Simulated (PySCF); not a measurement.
Structure elucidation problem

The spectra below were simulated for a compound C₇H₁₃NSi.

1H NMR (600 MHz, computed): δ 6.35 (m, 1H), 6.25 (m, 1H), 5.01 (s, 3H), 2.47 (q, 2H), 2.45 (s, 3H), 1.15 (t, 3H).

13C{1H} NMR (computed): δ 137.4 (C), 135.3 (C), 125.3 (CH), 117.7 (CH), 25.2 (CH2), 21.9 (CH3), 15.5 (CH3).

[PySCF 2.14: PBE0/pcSseg-1 with gauge-including orbitals; coordinates at the GFN2-xTB level; no relativistic terms; fast rotation and ring inversion assumed for equivalent nuclei; single conformer; no solvent]

Shifts are taken against calculated references (same method and geometry level): TMS for 1H and 13C.

Choose the structure that fits.
A. CCc1cc(C)n([SiH3])c1
B. C/N=C\C/C(C)=C1/C[SiH2]1
C. CC#C[C@@H]1C[Si@H]1N(C)C
D. C=C/C(C)=N/[C@H]([SiH3])C=C

Results:

A. 

1. Rings plus π bonds: 3 (1 ring in the answer).
2. 7 carbon signals for 7 carbons: no two carbons are equivalent.
3. Carbon types of the structure: 2 × C, 2 × CH, 1 × CH2, 2 × CH3, leaving 3 H on heteroatoms.
4. δC 137.4: substituted aromatic carbon next to a ring nitrogen.
5. δC 135.3: substituted aromatic carbon.
6. δC 125.3: aromatic CH next to a ring nitrogen.
7. δC 117.7: aromatic CH.
8. δH 6.35: hydrogen on an aromatic CH next to a ring nitrogen; the ring current deshields protons in the ring plane.

The others: CC#C[C@@H]1C[Si@H]1N(C)C would give 6 carbon signals, not 7; C/N=C\C/C(C)=C1/C[SiH2]1 has carbons computed at 168.6, 153.7, 130.3, 44.6, 41.6, 24.8, 0.5, with a different DEPT pattern; C=C/C(C)=N/[C@H]([SiH3])C=C would give 9 signals for carbon-bound and other non-exchanging H, not 6.

Shifts are as computed. Against solution values, carbons near 30 ppm lie about +3 ppm off and those near 130 ppm about +5 ppm. Of 1309 compounds with measured shifts, 239 miss one by over three times the rms of a fit or turn the order of signals round; such compounds aren't used in these exercises. No couplings were computed; multiplicities are counted from neighbouring protons, with m where these are inequivalent, close in shift, in a saturated or five-membered ring or joined by F or P, and br s for small geminal =CH2 splittings.

Run times: 4 timed runs behind this (PBE0/pcSseg-1 NMR shielding; inputs of 22 atoms) needed 47 s to 1.9 min of wall time each, on one thread of various Arm Neoverse and Intel Xeon processors. The hosts were shared with other jobs.
